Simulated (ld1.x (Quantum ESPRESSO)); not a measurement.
# What one change does to a pseudopotential (polonium (Po), TM)

* Element: polonium (Po)
* Generator: ld1.x (Quantum ESPRESSO) 7.5
* Type: norm-conserving Troullier–Martins (Kleinman–Bylander form)
* Functional: LDA (PZ)
* Relativity: non-relativistic
* Frozen core: [Xe] 4f14 5d10
* Valence charge: 6
* Reference configuration: 6s2 6p3.75 (charge +0.25)
* Partial waves: 6p (bound): rc 2.25 bohr; 6s (bound): rc 2.20 bohr
* Local potential: the s channel
* Core correction: a·sin(br)/r model core inside 1.45 bohr

Change: all radii but the core radius scaled by about 1.27 (s 2.78, p 2.86 bohr).

Cutoffs: the cutoffs (Ry, on a coarse ladder) from which the occupation-weighted sum of valence levels, in a spherical-Bessel basis at the reference potential, stays within 10 and 1 mRy of its value at 400 Ry; they do not see the model core or the augmentation charge, which bear on the density cutoff. Errors are all-electron minus pseudo energies relative to the spin-unpolarised reference configuration.

How do hardness, ghosts and transferability respond?

The potential gets softer (21 Ry and 40 Ry → 15 Ry and 25 Ry); both files keep a bound ghost (d); of the 9 tests that both files solve, the error grows in 2 and shrinks in 6 by more than 15 % and 0.3 meV (median size 12.0 → 3.7 meV). A larger radius leaves more room for a smooth pseudo-wave, so fewer plane waves are needed.

```tsv
quantity	base	changed
cutoff, loose	21 Ry	15 Ry
cutoff, tight	40 Ry	25 Ry
loose cutoff by channel (10 mRy a level)	p 10 Ry, s 18 Ry	p 8 Ry, s 8 Ry
bound ghosts	d	d
error for 6s2 6p4, meV [ΔE -1.70 eV]	0.0	+0.1
error for 6s2 6p3, meV [ΔE 7.79 eV]	-1.2	+0.4
error for 6s2 6p2, meV [ΔE 24.96 eV]	-14	-3.7
error for 6s1 6p4, meV [ΔE 15.84 eV]	-12	-20
error for 6s2 6p1, meV [ΔE 50.49 eV]	-61	-34
error for 6s0 6p6, meV [ΔE 13.60 eV]	-25	-64
error for 6s2 6p0, meV [ΔE 84.92 eV]	-184	-135
error for 6s2 6p3.75 (spin-polarised), meV [ΔE -0.57 eV]	+2.2	-1.6
error for 6s2 6p4 (spin-polarised), meV [ΔE -2.13 eV]	+1.9	-0.9
```

 A true bound ghost makes a file unfit for plane-wave use even where its test errors are small: the radial tests pick states by their node count and pass the ghost by.

Time and hardware: two timed runs behind this needed 1.6 s of wall time each, on one thread (processor not recorded).
